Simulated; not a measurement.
Question: Coherent X-ray form factor from a spherical all-electron density. Method: non-relativistic Kohn-Sham, LB94 model potential, spin-polarised, spherical densities, point nucleus; computed with a radial shooting solver on a logarithmic mesh with Libxc functionals.

sin(theta)/lambda (1/angstrom),f0 (electrons)
0.05,48.946
0.1,48.785
0.15,48.519
0.2,48.149
0.25,47.681
0.3,47.117
0.4,45.727
0.5,44.031
0.6,42.087
0.8,37.719
1,33.139
1.25,27.766
1.5,23.272
2,17.325

The species is in the configuration that NIST lists as its ground one. Which atom or ion scatters so?

Answer: The plutonium ion Pu45+, [Kr] 4d10 4f3. Extrapolating in s^2 from the first two rows gives f0(0) = 49.0, near the electron count 49; among species with that count, the fall with angle is slower the higher Z, and the table is that of Z = 94.

The run behind this took 0.32 s of wall time on one thread (processor not recorded).
